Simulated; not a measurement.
Program: an electronic-structure code.

Input file:

```yaml
crystal:
  periodic: [false, false, false]
  atoms:
    - { symbol: Al, position_ang: [0.009776, -0.016546, 0.089209] }
    - { symbol: "N", position_ang: [-0.009182, 0.006668, 1.846161] }
    - { symbol: H, position_ang: [-0.861563, -0.034692, 2.365765] }
    - { symbol: H, position_ang: [0.82024, 0.069522, 2.405604] }
    - { symbol: F, position_ang: [1.368627, 0.115824, -0.797072] }
    - { symbol: F, position_ang: [0.159776, 0.083454, 0.089209] }
basis:
  gaussian: { orbitals: "6-31G*" }
hamiltonian:
  xc: hf
md:
  timestep: 0.5
  n_steps: 25
  ensemble: nvt_langevin
  temperature: 100.0
  initial_velocities: maxwell_boltzmann
  seed: 935378
  friction: 0.02
```

Command:

```bash
$ dft run input.yaml --threads 1 --pin off --max-ram 2048MiB --backend cpu --events-out ev --progress --plain --runs-dir out
```

Problem. What happens when this is run, and what is wrong with the input?

Solution. The last atom was typed 0.18 Å from the first. The program accepted the input, but its numbers aren't properties of this system. All steps were run.

```
md step     0: t =     0.00 fs  T =    83.3 K  F+E_penalty+E_count = -9806.45438308 eV  E_kin = 0.064630 eV  (122 SCF iters)
md step     1: t =     0.50 fs  T = 45223102.6 K  F+E_penalty+E_count = -13498.42236892 eV  E_kin = 35073.229140 eV  (78 SCF iters)
md step     2: t =     1.00 fs  T = 44317505.2 K  F+E_penalty+E_count = -13490.18802901 eV  E_kin = 34370.884014 eV  (169 SCF iters)
md step     3: t =     1.50 fs  T = 43433305.7 K  F+E_penalty+E_count = -13489.18895067 eV  E_kin = 33685.134275 eV  (202 SCF iters)
md step     4: t =     2.00 fs  T = 42574609.0 K  F+E_penalty+E_count = -13488.86063072 eV  E_kin = 33019.163459 eV  (182 SCF iters)
md step     5: t =     2.50 fs  T = 41734052.6 K  F+E_penalty+E_count = -13488.71082424 eV  E_kin = 32367.261530 eV  (210 SCF iters)
md step     6: t =     3.00 fs  T = 40906577.4 K  F+E_penalty+E_count = -13488.62568700 eV  E_kin = 31725.504895 eV  (241 SCF iters)
md step     7: t =     3.50 fs  T = 40096051.2 K  F+E_penalty+E_count = -13488.57196881 eV  E_kin = 31096.893244 eV  (215 SCF iters)
md step     8: t =     4.00 fs  T = 39294683.8 K  F+E_penalty+E_count = -13488.53694800 eV  E_kin = 30475.384684 eV  (269 SCF iters)
md step     9: t =     4.50 fs  T = 38514825.3 K  F+E_penalty+E_count = -13488.51370837 eV  E_kin = 29870.557659 eV  (276 SCF iters)
md step    10: t =     5.00 fs  T = 37747838.7 K  F+E_penalty+E_count = -13488.49763763 eV  E_kin = 29275.713512 eV  (295 SCF iters)
md step    11: t =     5.50 fs  T = 36998337.8 K  F+E_penalty+E_count = -13488.48555937 eV  E_kin = 28694.430601 eV  (362 SCF iters)
md step    12: t =     6.00 fs  T = 36272583.5 K  F+E_penalty+E_count = -13488.47678531 eV  E_kin = 28131.564663 eV  (356 SCF iters)
md step    13: t =     6.50 fs  T = 35554441.3 K  F+E_penalty+E_count = -13488.47168320 eV  E_kin = 27574.602279 eV  (369 SCF iters)
md step    14: t =     7.00 fs  T = 34849787.6 K  F+E_penalty+E_count = -13488.47055265 eV  E_kin = 27028.101055 eV  (369 SCF iters)
md step    15: t =     7.50 fs  T = 34164973.6 K  F+E_penalty+E_count = -13488.47375916 eV  E_kin = 26496.986719 eV  (337 SCF iters)
md step    16: t =     8.00 fs  T = 33484387.7 K  F+E_penalty+E_count = -13488.48157822 eV  E_kin = 25969.151489 eV  (358 SCF iters)
md step    17: t =     8.50 fs  T = 32825931.1 K  F+E_penalty+E_count = -13488.49510680 eV  E_kin = 25458.478894 eV  (360 SCF iters)
md step    18: t =     9.00 fs  T = 32175264.8 K  F+E_penalty+E_count = -13488.51466288 eV  E_kin = 24953.848198 eV  (334 SCF iters)
md step    19: t =     9.50 fs  T = 31539659.1 K  F+E_penalty+E_count = -13488.53835630 eV  E_kin = 24460.897778 eV  (353 SCF iters)
md step    20: t =    10.00 fs  T = 30913872.3 K  F+E_penalty+E_count = -13488.56444200 eV  E_kin = 23975.562611 eV  (352 SCF iters)
md step    21: t =    10.50 fs  T = 30300444.5 K  F+E_penalty+E_count = -13488.59427554 eV  E_kin = 23499.812563 eV  (350 SCF iters)
md step    22: t =    11.00 fs  T = 29700568.9 K  F+E_penalty+E_count = -13488.62806926 eV  E_kin = 23034.573049 eV  (362 SCF iters)
md step    23: t =    11.50 fs  T = 29112502.9 K  F+E_penalty+E_count = -13488.66577023 eV  E_kin = 22578.492587 eV  (342 SCF iters)
md step    24: t =    12.00 fs  T = 28541762.7 K  F+E_penalty+E_count = -13488.70719940 eV  E_kin = 22135.849335 eV  (352 SCF iters)
md step    25: t =    12.50 fs  T = 27971096.7 K  F+E_penalty+E_count = -13488.75346309 eV  E_kin = 21693.263595 eV  (240 SCF iters)
Total energy: -13488.75346309 eV, -495.7025467630 hartree
Atom 0 at   -29.916989   -19.968825     0.166103 Å, force     0.000989     0.000643    -0.000385 eV/Å
Atom 1 at    -0.037552     0.014980     1.793798 Å, force     0.274587     0.690380     1.012515 eV/Å
Atom 2 at    -0.666297    -0.367955     2.542531 Å, force     0.620355    -0.357163    -1.568888 eV/Å
Atom 3 at     0.897734    -0.109615     2.198063 Å, force    -0.172057     0.106879    -0.884138 eV/Å
Atom 4 at     1.414508     0.149733    -0.798684 Å, force    -0.722767    -0.440010     1.440756 eV/Å
Atom 5 at    42.627981    28.422226     0.024034 Å, force    -0.001107    -0.000729     0.000140 eV/Å
Dipole moment:   -52.574676   -34.969631     1.871104 e Å
```

The run behind this (6 atoms in its input) needed 43 s on one thread of Arm Neoverse V2, with a peak memory of 0.14 GiB. The host was shared, and the program was a development build.
